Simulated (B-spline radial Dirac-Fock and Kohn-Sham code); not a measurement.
## Scattering functions of Cu⁺

System: copper as Cu⁺, [Ar] 3d9 4s1 (not the ground configuration).

The computed values come from a radial finite-basis atomic code: configuration-average Dirac-Fock orbitals. f₀ is the Fourier transform of the spherical electron density, S the Waller-Hartree incoherent function, and s = sin θ/λ. The electron scattering factor follows from the Mott-Bethe formula f_e = 0.023934 Å⁻¹·(Z − f₀)/s².

| s (Å⁻¹) | f₀ | S | f_e (Å) |
| --- | --- | --- | --- |
| 0 | 28.000 | 0.000 | – |
| 0.05 | 27.587 | 0.560 | 13.526 |
| 0.1 | 26.480 | 1.846 | 6.032 |
| 0.15 | 24.955 | 3.288 | 4.303 |
| 0.2 | 23.248 | 4.705 | 3.442 |
| 0.25 | 21.491 | 6.096 | 2.875 |
| 0.3 | 19.755 | 7.441 | 2.459 |
| 0.35 | 18.083 | 8.712 | 2.133 |
| 0.4 | 16.509 | 9.898 | 1.869 |
| 0.45 | 15.057 | 11.002 | 1.648 |
| 0.5 | 13.743 | 12.032 | 1.461 |
| 0.6 | 11.547 | 13.894 | 1.160 |
| 0.7 | 9.890 | 15.506 | 0.933 |
| 0.8 | 8.681 | 16.876 | 0.760 |
| 0.9 | 7.807 | 18.022 | 0.626 |
| 1 | 7.168 | 18.976 | 0.523 |
| 1.1 | 6.681 | 19.776 | 0.441 |
| 1.2 | 6.284 | 20.459 | 0.378 |
| 1.4 | 5.618 | 21.584 | 0.286 |
| 1.6 | 5.007 | 22.497 | 0.224 |
| 1.8 | 4.416 | 23.262 | 0.182 |
| 2 | 3.859 | 23.905 | 0.150 |
| 2.5 | 2.723 | 25.076 | 0.101 |
| 3 | 2.002 | 25.798 | 0.072 |
| 3.5 | 1.591 | 26.265 | 0.054 |
| 4 | 1.358 | 26.598 | 0.041 |
| 5 | 1.105 | 27.070 | 0.027 |
| 6 | 0.929 | 27.394 | 0.019 |

f₀ starts at the number of electrons, 28, and has fallen to half at s ≈ 0.49 Å⁻¹. The sum of ⟨r²⟩ over the electrons is 23.10 bohr². For an ion f_e diverges as s goes to zero, because of the net charge.
